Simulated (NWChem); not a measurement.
```tsv
	SMILES	formula	geometry optimised at
A	[F][GeH]([F])[F]	GeHF3	PBE0/def2-SVP
B	CBF	CH4BF	PBE0/def2-SVP
C	[F][TiH]([F])[F]	TiHF3	PBE0/def2-SVP
D	[F][ZrH]([F])[F]	ZrHF3	PBE0/def2-SVP
```

Task: Rank by lowest singlet excitation energy, lowest first, as NWChem gives it at CAM-B3LYP/def2-SVPD, TDA; def2 core potentials past Kr.

Result: C (4.31 eV), D (5.53 eV), B (6.51 eV), A (9.69 eV)
